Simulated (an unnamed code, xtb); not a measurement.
Two isomers of C5H5NS3

We compare a, `C[C@@H]1SC(=S)S[C@H]1C#N`, a singlet, with b, `C[C@]1(C#N)CSC(=S)S1`, a singlet. Both are isolated molecules in the gas phase, relaxed with B3LYP/def2-SVP; each stands in its lowest conformer found.

a (Å):

| atom | x (Å) | y (Å) | z (Å) |
| --- | --- | --- | --- |
| C | 2.0519 | 0.7801 | 1.1753 |
| C | 0.5620 | 0.7234 | 1.5049 |
| C | -0.4832 | -1.4088 | 0.1693 |
| C | -0.3307 | 1.2939 | 0.3760 |
| C | -1.6358 | 1.7560 | 0.8532 |
| N | -2.6595 | 2.1458 | 1.2309 |
| S | -0.0158 | -1.0029 | 1.8228 |
| S | -0.8475 | -2.9184 | -0.3319 |
| S | -0.5250 | -0.0101 | -0.9247 |
| H | 2.3813 | 1.8279 | 1.0744 |
| H | 2.2722 | 0.2531 | 0.2350 |
| H | 2.6409 | 0.3132 | 1.9775 |
| H | 0.3546 | 1.2791 | 2.4327 |
| H | 0.1803 | 2.1423 | -0.1082 |

b (Å):

```xyz
14

C    -1.6216   -0.7678    0.1519
C    -0.2978   -0.2954    0.7754
C     0.3672   -1.4025    1.4735
C    -0.4697    0.8987    1.7438
C     0.3532    2.0077   -0.5658
N     0.8667   -2.2842    2.0360
S    -0.7195    2.4294    0.7766
S     0.8211    3.0640   -1.7192
S     0.8717    0.3151   -0.5621
H    -2.1204    0.0737   -0.3491
H    -2.2886   -1.1618    0.9356
H    -1.4408   -1.5624   -0.5847
H     0.4224    1.0172    2.3756
H    -1.3470    0.7504    2.3919
```

Quicker runs give these differences E(b) − E(a): GFN2-xTB −0.003 eV; HF/STO-3G +0.015 eV (at GFN2-xTB geometries); r2SCAN-D4/def2-SVP −0.006 eV (at GFN2-xTB geometries).

**Question.** Estimate E(b) − E(a) at the level CCSD(T)/def2-SVP + ΔMP2/def2-TZVPP.

**Answer.** Too close to call at this level: CCSD(T)/def2-SVP + ΔMP2/def2-TZVPP gives E(b) − E(a) = −0.029 eV.

How the difference moves with the method:

| level | geometry | E(b) − E(a) (eV) | departure from the last row (eV) | job, with rough time for the two |
| --- | --- | --- | --- | --- |
| GFN2-xTB | GFN2-xTB | −0.003 | +0.026 | optimisation |
| HF/STO-3G | GFN2-xTB | +0.015 | +0.044 | single point, 0.72 s |
| r2SCAN-D4/def2-SVP | GFN2-xTB | −0.006 | +0.023 | single point, 5.9 s |
| B3LYP/def2-SVP | B3LYP/def2-SVP | +0.021 | +0.050 | optimisation, 54 s |
| HF/def2-SVP | B3LYP/def2-SVP | +0.016 | +0.046 | part of the CCSD(T) run |
| MP2/def2-SVP | B3LYP/def2-SVP | −0.015 | +0.015 | part of the CCSD(T) run |
| CCSD(T)/def2-SVP | B3LYP/def2-SVP | −0.010 | +0.019 | single point |
| CCSD(T)/def2-SVP + ΔMP2/def2-TZVPP | B3LYP/def2-SVP | −0.029 |  | single point, 2.5 min |

As drawn, both hold the same kinds of bond in the same numbers.

The largest departure from CCSD(T)/def2-SVP + ΔMP2/def2-TZVPP is that of B3LYP/def2-SVP, 0.050 eV. The last row adds to CCSD(T) the change of the MP2 difference between the two basis sets, here −0.019 eV.

With thermal terms from frequencies at re-optimised GFN2-xTB minima (ideal gas, soft modes damped towards free rotors, one conformer each, 298.15 K, 1 atm): the zero-point term adds −0.007 eV; ΔH is −0.033 and ΔG −0.035 eV.

The correlated steps freeze 21 core orbitals. Programs: unnamed code, xtb 6.7.1; the last row on 4 threads of Arm Neoverse V1 on a shared host.

Wall-clock times with 14 atoms in the input: unnamed code (10 runs), 0.36 to 56 s each. They ran on 4 threads of Arm Neoverse V1. The machines were shared with other jobs. The unnamed code was a development build.
